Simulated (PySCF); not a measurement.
Species: C3H6FNSi.
Atom-mapped SMILES: `[H]/[N:4]=[CH:3]\[C:2](=[CH2:1])[SiH2:5][F:6]` (hydrogens: H7, H8 on C1; H9 on C3; H10 on N4; H11, H12 on Si5)

Computed, not measured: PBE0-D3(BJ)/def2-SVP geometry optimisation, gas phase (PySCF 2.14.0).

**Question.** Give the optimised bond lengths and angles.

**Answer.** 
```csv
bond,length (Å)
C1=C2,1.345
C2–C3,1.479
C3=N4,1.270
C2–Si5,1.872
Si5–F6,1.633
C1–H7,1.095
C1–H8,1.097
C3–H9,1.106
N4–H10,1.027
"Si5–H11, Si5–H12",1.488
```

Bonds in one row agree within 0.01 Å and their mean is given. A selection of angles:
```csv
angle,degrees
C2–C1–H7,122.3
C2–C1–H8,121.3
H7–C1–H8,116.4
C1–C2–C3,119.7
C1–C2–Si5,119.2
C3–C2–Si5,121.0
C2–C3–N4,128.0
C2–C3–H9,114.7
N4–C3–H9,117.2
C3–N4–H10,111.4
C2–Si5–F6,108.8
C2–Si5–H11,109.4
C2–Si5–H12,111.7
F6–Si5–H11,109.1
F6–Si5–H12,106.5
H11–Si5–H12,111.3
```

Dihedral angles: C1–C2–C3–N4 -170° (antiperiplanar); C1–C2–Si5–F6 136° (anticlinal); H10–N4–C3–C2 1° (synperiplanar). The mirror-image conformer, all signs reversed, is as good.

Of the pairs four or more bonds apart, those above aside, Si5···H10 is among the closest relative to their van der Waals radii: 2.75 Å, 83 % of the sum of Bondi's values. The 2 C–C bonds span 1.345 Å (C1=C2, drawn double) to 1.479 Å (C2–C3, drawn single), a spread of 0.134 Å. H10 on N4 lies 2.32 Å from F6, 5 bonds away (angle at H 143°; Bondi radii sum to 2.67 Å). Si5 (fluorine-bound silicon) is tetrahedral (angles from 106.5° to 111.7°).

Point group: C1 (no symmetry element, even within 0.4 Å). Whether it is a minimum is left open (no frequencies). One conformer, not necessarily the lowest.

The PBE0-D3(BJ)/def2-SVP geometry optimisation behind this (12 atoms in its input) took 45 s of wall time on one thread of Intel Xeon 6975P-C, with a peak memory of 0.52 GiB. The host was shared with other jobs, which can slow a run.
